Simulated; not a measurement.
Two members of one family (Series GaCl2X), computed with an electronic-structure code in the gas phase. The two geometries come from different levels. Binding counts from free atoms in the multiplicity of their measured ground term, without zero-point energy. A dash marks a value that wasn't run or was left out as unsound. The structures are stationary points that may keep the symmetry of their start. Remarks come from the PBE and PBE0 runs and from stability tests at other levels; not every state was tested. HOMO above LUMO (over both spins in singlets and doublets, within one spin in higher multiplets; at PBE or PBE0), or a gap under 0.15 eV within one spin, warns that the state may not be the lowest or that an electron is smeared out.

First: GaCl2(CCH) (singlet, charge 0, r2SCAN-D4/def2-SVP geometry).

```xyz
6

Ga   -0.836   -0.641    0.468
Cl   -2.879   -0.382   -0.071
Cl   -0.423   -2.150    1.913
C     0.529    0.405   -0.292
C     1.414    1.084   -0.790
H     2.195    1.683   -1.228
```

```
              level  HOMO (eV)  LUMO (eV)  gap (eV)  vertical IE (eV)  vertical triplet (eV)  binding per atom (eV)
   PBE-D4/def2-TZVP      -7.55      -2.80      4.75             10.32                   4.57                   4.03
r2SCAN-D4/def2-TZVP      -7.83      -2.62      5.20             10.52                   4.39                   3.95
   PBE0-D4/def2-SVP      -8.74      -1.89      6.85                 –                      –                   3.97
  PBE0-D4/def2-TZVP      -8.81      -2.01      6.80             10.82                   4.52                   3.94
  ωB97M-V/def2-TZVP     -11.07      -0.16     10.91                 –                      –                   3.92
```

Remarks: gap within one spin near zero at PBE or PBE0 (triplet).

Second: GaCl2(NH2) (singlet, charge 0, PBE0-D4/def2-SVP geometry).

```xyz
6

Ga    0.711   -0.078    0.067
Cl    2.019    1.574   -0.268
Cl    1.548   -1.965    0.604
N    -1.058    0.114   -0.108
H    -1.717   -0.636    0.052
H    -1.501    0.991   -0.349
```

Problem. What does the change do? Estimate second minus first.

Solution. 
```csv
level,Δ HOMO (eV),Δ LUMO (eV),Δ gap (eV),Δ vertical IE (eV),Δ vertical triplet (eV),Δ binding per atom (eV)
PBE-D4/def2-TZVP,0.90,0.78,-0.11,-0.37,0.35,-0.82
r2SCAN-D4/def2-TZVP,0.85,0.92,0.07,-0.46,0.71,-0.78
PBE0-D4/def2-SVP,0.86,1.08,0.21,–,–,-0.82
PBE0-D4/def2-TZVP,0.74,0.94,0.20,-0.59,0.71,-0.79
ωB97M-V/def2-TZVP,0.63,0.98,0.35,–,–,-0.75
```

Remarks: gap within one spin near zero at PBE or PBE0 (+1 doublet), gap within one spin near zero at PBE or PBE0 (triplet).

Wall-clock times with 6 atoms in the input: PBE0-D4/def2-SVP single point (2 runs), 0.95 s each; PBE-D4/def2-TZVP single point (6 runs), 1.3 to 14 s each; PBE0-D4/def2-TZVP single point (6 runs), 2 to 10 s each; wB97M-V/def2-TZVP single point (2 runs), 6 s each; r2SCAN-D4/def2-SVP relaxation, 8 s; r2SCAN-D4/def2-TZVP single point (6 runs), 2.8 to 15 s each; PBE0-D4/def2-SVP relaxation, 12 s. They ran on 4 threads of Arm Neoverse V1 or Arm Neoverse V2. Launch command: `dft run in.yaml --threads 4 --pin off --events-out ev --progress --plain --max-ram 3916MiB`. This isn't a like-for-like benchmark. The hosts were shared, so the times are rough. The program was a development build.
